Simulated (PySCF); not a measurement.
## Substituent effects on chemical shifts

Parent skeleton `[CH2:1]1[CH2:2][SiH2:3][O:4][SiH2:5]1`; one hydrogen on atom 3 is replaced by X. Hydrogens on one atom are averaged.

[PySCF 2.14.0 with density-fitted response routines: GFN2-xTB structure; GIAO PBE0/pcSseg-1 shieldings; isolated molecule; rapidly exchanging positions averaged; non-relativistic; a single conformation]

References, each an isolated molecule treated in the same way: ¹³C (σ = 186.93 ppm), ²⁹Si (σ = 349.16 ppm), ¹H (σ = 31.72 ppm) against TMS; H2O for ¹⁷O (σ = 336.08 ppm).

Parent (X = H): C1 9.1, C2 9.1, Si3 -2.8, O4 32.2, Si5 -2.8, H(C1) 1.12, H(C2) 1.12, H(Si3) 5.10, H(Si5) 5.10 ppm. Effects are Δδ = δ(X) − δ(H), positive for deshielding.

**Question.** Give Δδ (ppm) for X = CH=NMe, cPr, ethynyl, propynyl, N=CH2, CONH2, C(S)CH3, 2-thienyl, COOH.

**Answer.** 
| X | SMILES | C1 | C2 | Si3 | O4 | Si5 | H(C1) | H(C2) | H(Si3) | H(Si5) |
| --- | --- | --- | --- | --- | --- | --- | --- | --- | --- | --- |
| CH=NMe | C/N=C/[Si@H]1CC[SiH2]O1 | +0.3 | +1.5 | -2.4 | +11.7 | +0.6 | +0.02 | -0.08 | -0.14 | +0.07 |
| cPr | C1C[Si@H](C2CC2)O[SiH2]1 | +0.4 | +1.6 | +24.8 | +17.5 | -2.3 | -0.02 | -0.08 | -0.69 | +0.00 |
| ethynyl | C#C[Si@H]1CC[SiH2]O1 | +0.7 | +3.5 | -13.3 | +17.4 | -1.3 | -0.01 | +0.08 | +0.02 | +0.01 |
| propynyl | CC#C[Si@@H]1CC[SiH2]O1 | -0.6 | +2.8 | -15.5 | +18.5 | -1.5 | +0.03 | -0.07 | +0.09 | -0.03 |
| N=CH2 | C=N[Si@H]1CC[SiH2]O1 | +1.2 | +2.9 | -0.7 | +27.6 | -1.8 | +0.07 | -0.07 | +0.22 | +0.11 |
| CONH2 | NC(=O)[Si@H]1CC[SiH2]O1 | -0.1 | +1.5 | -12.6 | +13.1 | +1.6 | +0.08 | +0.07 | -0.29 | +0.06 |
| C(S)CH3 | CC(=S)[Si@H]1CC[SiH2]O1 | +0.2 | +2.5 | -14.6 | +22.1 | +1.5 | +0.05 | -0.10 | -0.24 | +0.17 |
| 2-thienyl | c1csc([Si@H]2CC[SiH2]O2)c1 | -0.7 | +3.9 | +3.3 | +9.2 | +0.2 | -0.01 | +0.03 | +0.64 | +0.12 |
| COOH | O=C(O)[Si@@H]1CC[SiH2]O1 | +0.4 | +2.4 | -5.4 | +13.3 | +2.8 | +0.04 | +0.13 | -0.13 | +0.09 |

**Question.** Which position responds most, and to which substituents?

**Answer.** Si3: from -15.5 ppm with propynyl to +24.8 ppm with cPr.

Experimental scales use liquid or dissolved standards, which lie at an offset from isolated H2O (liquid H2O: subtract about 36 ppm).

Timing: 10 timed runs behind this (PBE0/pcSseg-1 NMR shielding; inputs of 13 to 20 atoms) needed 21 to 82 s of wall time each (median 61 s), on one thread of various Arm Neoverse and Intel Xeon processors (where recorded). Some hosts were shared with other jobs, which can slow a run.
